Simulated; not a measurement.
Species: Cf XXVIII. Configuration: [Kr] 4d10 4f14 5s2 5p5.75 5d3 6p0.25 (fractional occupations, a model configuration).

All-electron calculation, scalar-relativistic Kohn-Sham, BLYP, spin-polarised, spherical densities, point nucleus; open shells are filled with parallel spins first (spin-orbit coupling, left out, can overturn this in heavy ions). Program: a radial shooting solver on a logarithmic mesh with Libxc functionals.

Energy parts (hartree):
total: -32654.1350
kinetic: 39728.3010
electron-nucleus: -81929.3898
Hartree: 10049.1072
exchange-correlation: -502.1535

Orbitals (lengths in bohr, moments of r in powers of bohr; r(max) is where P^2 peaks):
orbital  occ.  eigenvalue (hartree)    r(max)      <r>  <1/r>
1s up       1             -5019.372  0.007183  0.01236  139.0
1s down     1             -5019.367  0.007183  0.01236  139.0
2s up       1             -983.7848   0.04360  0.05188  32.76
2s down     1             -983.7448   0.04360  0.05188  32.76
2p up       3             -801.3267   0.03806  0.04935  26.21
2p down     3             -801.2899   0.03806  0.04935  26.21
3s up       1             -273.0314    0.1240   0.1340  11.99
3s down     1             -273.0116    0.1240   0.1340  11.99
3p up       3             -223.1595    0.1285   0.1399  10.18
3p down     3             -223.1381    0.1285   0.1399  10.18
3d up       5             -184.4949    0.1054   0.1277  9.365
3d down     5             -184.4629    0.1054   0.1277  9.365
4s up       1             -91.00315    0.2746   0.2873  5.272
4s down     1             -90.96295    0.2747   0.2873  5.271
4p up       3             -74.67098    0.2967   0.3120  4.553
4p down     3             -74.63264    0.2967   0.3119  4.553
4d up       5             -59.88307    0.2986   0.3214  4.121
4d down     5             -59.83766    0.2987   0.3212  4.122
4f up       7             -44.82437    0.2550   0.3097  3.797
4f down     7             -44.77728    0.2550   0.3094  3.800
5s up       1             -39.24318    0.5508   0.5632  2.543
5s down     1             -39.05050    0.5496   0.5621  2.552
5p up       3             -33.55231    0.6068   0.6197  2.234
5p down  2.75             -33.33372    0.6056   0.6191  2.239
5d up       3             -27.90568    0.6559   0.6730  1.998
5d down     0             -27.68177    0.6549   0.6733  1.998
6p up    0.25             -19.29396     1.082    1.055  1.314
6p down     0             -19.23359     1.088    1.063  1.300

The highest occupied level is 6p up at -525.02 eV. The configuration is held as typed, so some empty levels lie below it. The density falls to 0.001 e/bohr^3 at r = 1.71 bohr. Summed over all electrons, <r^2> = 8.982 bohr^2, which gives a Langevin (diamagnetic) susceptibility term of -7.11 x 10^-6 cm^3/mol. Spin moment in Bohr magnetons: 3.5.

The run behind this took 0.41 s (wall time) on one thread (processor not recorded).
